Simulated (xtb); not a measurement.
xtb input (GFN1-xTB):

```bash
xtb mol.xyz --gfn 1 --sp --chrg 0 --uhf 1
```
mol.xyz:
```
10

F      2.36569169    -0.70873547     0.89950228
C      1.34415153     0.02663676     0.45573309
F      1.79748955     1.07526191    -0.22828580
C      0.25800302    -0.76223852    -0.20313469
C     -1.08671403    -0.06025026    -0.19869537
F     -2.00931576    -0.83190742    -0.80675272
F     -1.52094559     0.17992298     1.05060462
F     -1.05012335     1.11426818    -0.84942054
H      0.14146561    -1.70406718     0.33028031
H      0.52072210    -0.98011248    -1.24452910
```

End of the output:

```
         :::::::::::::::::::::::::::::::::::::::::::::::::::::
         ::                     SUMMARY                     ::
         :::::::::::::::::::::::::::::::::::::::::::::::::::::
         :: total energy             -33.072710434924 Eh    ::
         :: gradient norm              0.022456951037 Eh/a0 ::
         :: HOMO-LUMO gap              6.438106216028 eV    ::
         ::.................................................::
         :: SCC energy               -33.175997879635 Eh    ::
         :: -> electrostatic           0.089838809194 Eh    ::
         :: repulsion energy           0.106044018605 Eh    ::
         :: dispersion energy         -0.002756573894 Eh    ::
         :: halogen bond corr.         0.000000000000 Eh    ::
         :: add. restraining           0.000000000000 Eh    ::
         :: total charge               0.000000000000 e     ::
         :::::::::::::::::::::::::::::::::::::::::::::::::::::

           -------------------------------------------------
          |                Property Printout                |
           -------------------------------------------------

    * Orbital Energies and Occupations

         #    Occupation            Energy/Eh            Energy/eV
      -------------------------------------------------------------
         1        2.0000           -0.9281065             -25.2551
       ...           ...                  ...                  ...
        13        2.0000           -0.6353819             -17.2896
        14        2.0000           -0.6238173             -16.9749
        15        2.0000           -0.6037917             -16.4300
        16        2.0000           -0.6008679             -16.3504
        17        2.0000           -0.5923974             -16.1200
        18        2.0000           -0.5854109             -15.9298
        19        2.0000           -0.5832518             -15.8711
        20        2.0000           -0.5819205             -15.8349
        21        2.0000           -0.5798652             -15.7789
        22        2.0000           -0.5780772             -15.7303
        23        2.0000           -0.5639288             -15.3453
        24        2.0000           -0.5443601             -14.8128
        25        1.0000           -0.3997740             -10.8784 (HOMO)
        26                         -0.1631780              -4.4403 (LUMO)
Note: The following floating-point exceptions are signalling: IEEE_DENORMAL
normal termination of xtb
        27                         -0.1219706              -3.3190
        28                         -0.0728993              -1.9837
        29                         -0.0463672              -1.2617
        30                         -0.0302097              -0.8220
        31                         -0.0103420              -0.2814
        32                         -0.0016306              -0.0444
        33                          0.0981734               2.6714
        34                          0.1332040               3.6247
        35                          0.2413420               6.5672
        36                          0.3158588               8.5950
      -------------------------------------------------------------
                  HL-Gap            0.2365960 Eh            6.4381 eV
             Fermi-level           -0.3767715 Eh          -10.2525 eV

  Mulliken/CM5 charges         n(s)   n(p)   n(d)
     1F    -0.21256 -0.23502   1.824  5.388  0.000
     2C     0.39134  0.42292   1.080  2.529  0.000
     3F    -0.20689 -0.22887   1.823  5.384  0.000
     4C    -0.09044 -0.17820   1.041  3.050  0.000
     5C     0.64483  0.69328   1.013  2.343  0.000
     6F    -0.24114 -0.26341   1.817  5.424  0.000
     7F    -0.24122 -0.26285   1.816  5.425  0.000
     8F    -0.23476 -0.25632   1.815  5.420  0.000
     9H     0.08978  0.14920   0.910  0.000  0.000
    10H     0.10106  0.15927   0.899  0.000  0.000

Wiberg/Mayer (AO) data.
largest (>0.10) Wiberg bond orders for each atom

 ---------------------------------------------------------------------------
     #   Z sym  total        # sym  WBO       # sym  WBO       # sym  WBO
 ---------------------------------------------------------------------------
     1   9 F    1.146 --     2 C    1.041
     2   6 C    3.162 --     3 F    1.049     1 F    1.041     4 C    1.016
     3   9 F    1.152 --     2 C    1.049
     4   6 C    3.986 --     2 C    1.016     9 H    0.962     5 C    0.955
                            10 H    0.936
     5   6 C    3.776 --     4 C    0.955     8 F    0.937     7 F    0.931
                             6 F    0.928
     6   9 F    1.059 --     5 C    0.928
     7   9 F    1.059 --     5 C    0.931
     8   9 F    1.066 --     5 C    0.937
     9   1 H    1.005 --     4 C    0.962
    10   1 H    0.994 --     4 C    0.936
 ---------------------------------------------------------------------------

Topologies differ in total number of bonds
Writing topology from bond orders to xtbtopo.mol

 dipole moment from electron density (au)
     X       Y       Z
   0.2128  -0.8140  -0.2123  total (Debye):    2.206

           -------------------------------------------------
          | TOTAL ENERGY              -33.072710434924 Eh   |
          | GRADIENT NORM               0.022456951037 Eh/α |
          | HOMO-LUMO GAP               6.438106216028 eV   |
           -------------------------------------------------

------------------------------------------------------------------------
------------------------------------------------------------------------
 total:
 SCF:
```
